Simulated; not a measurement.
Question: Valence configurations of Sg IV (all share [Rn]). All-electron calculation, Dirac Kohn-Sham, PBE, spin-unpolarised, spherical densities, finite nucleus; open shells fill j = l - 1/2 first; Fermi nuclear charge, rms radius 5.97 fm (estimated from 0.836 A^(1/3) + 0.57 fm). Program: a radial shooting solver on a logarithmic mesh with Libxc functionals. Order these by energy: 5f14 6d2.5 7p0.5; 5f13 6d3 7p1; 5f13 6d4; 5f14 6d3; 5f13 6d2 7s2; 5f14 6d2 7p1; 5f14 6d2 7s1; 5f14 6d1 7p2; 5f14 6d1 7s2; 5f13 6d3 7s1.

Answer: From the lowest, in eV above it: 5f14 6d3 0.000; 5f14 6d2 7s1 0.532; 5f14 6d1 7s2 1.586; 5f14 6d2.5 7p0.5 3.607; 5f14 6d2 7p1 7.461; 5f14 6d1 7p2 15.901; 5f13 6d4 26.924; 5f13 6d3 7s1 28.282; 5f13 6d2 7s2 30.205; 5f13 6d3 7p1 35.439. NIST lists [Rn] 5f14 6d3 as the ground configuration; this level of theory agrees among the configurations tried. The energies are those of spherical spin-averaged densities, not of single terms.

Time and hardware: 10 timed runs behind this took 0.22 to 0.24 s of wall time each (median 0.23 s), on one thread (processor not recorded).
